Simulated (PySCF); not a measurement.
Computed with PySCF with PBE-D3(BJ)/def2-TZVP // B3LYP-D3(BJ)/def2-TZVP. All species are isolated molecules in the gas phase. One relaxed conformer stands for a flexible species; it need not be the lowest. Excitations are Tamm–Dancoff values on a coarser integration grid. The basis has no diffuse functions, so Rydberg states are missing or too high.

Reference species (SMILES): `BB=[SiH2]` (neutral, multiplicity 1).

```json
{
  "S1 oscillator strength": "0.000",
  "S1–T1 gap (TDA)": "0.70 eV"
}
```

Changed species: `[SiH3]B=B`.

Problem. What does the change do to the S1 oscillator strength and S1–T1 gap (TDA)?

Solution. the S1 oscillator strength stays essentially unchanged; the S1–T1 gap (TDA) goes up by 0.02 eV, to 0.72 eV.
